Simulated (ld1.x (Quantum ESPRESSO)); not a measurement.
## Pseudopotential generation for tantalum (Ta): TM, PW91, scalar-relativistic.

ld1.x (Quantum ESPRESSO) 7.5 input, shortened:

```
&input
   title='Ta', zed=73., rel=1, dft='PW91', iswitch=3,
   config='[Xe] 4f14 5d3 6s2 6p0'
 /
 &inputp
   pseudotype=2, tm=.true., lloc=-2, rcloc=1.60,
   nlcc=.true., rcore=1.25
 /
3
5S  1  0   2.00   0.00  1.60  1.60  0.0
5P  2  1   6.00   0.00  1.70  1.70  0.0
5D  3  2   3.00   0.00  2.45  2.45  0.0
 &test
   configts(1)='5s2 5p6 5d3 6s2 6p0'
 /
```

Occupied shells without a wave of their own: 6s. They enter only through the test configuration that unscreens the potential, and ld1.x also counts them in the model core charge.

All-electron outer shells of the reference configuration (PW91, scalar-relativistic, ld1.x):

| shell | level (eV) | outermost node (bohr) | outermost maximum (bohr) |
| --- | --- | --- | --- |
| 4d | -222.24 | 0.22 | 0.46 |
| 5s | -73.06 | 0.54 | 0.98 |
| 5p | -39.45 | 0.58 | 1.13 |
| 4f | -24.76 | – | 0.44 |
| 6s | -5.49 | 1.32 | 2.78 |
| 5d | -3.64 | 0.65 | 1.58 |
| 6p | -1.44 | 1.59 | 3.89 |

Results:

- Cutoffs needed: 70 Ry and 100 Ry (the cutoffs (Ry, on a coarse ladder) from which the occupation-weighted sum of valence levels, in a spherical-Bessel basis at the reference potential, stays within 10 and 1 mRy of its value at 400 Ry)
- Ghost test: ghost state, extra bound levels that the all-electron valence spectrum of the same l lacks: s at -732.8 eV; a true bound ghost makes a file unfit for plane-wave use (spherical-Bessel basis up to 400 Ry, 20 bohr box)
- Configuration tests: 1 of 7 tests not solved or not reliable; not counted: 5s2 5p6 5d2 6s2 6p0 (solver errors, printed error -1464 eV)

Note: ghost state, extra bound levels that the all-electron valence spectrum of the same l lacks: s at -732.8 eV. A true bound ghost makes a file unfit for plane-wave use. The potential misses its own reference levels by up to 0.8 eV. ld1.x takes every shell without a wave as core, so the model core holds the 6s electrons as well and exchange and correlation see them twice. This cancels in the reference configuration, but the file is broken for other ones, and its errors say nothing about a proper core correction.

Generation and tests took about 7.7 s on one core of a shared server CPU.
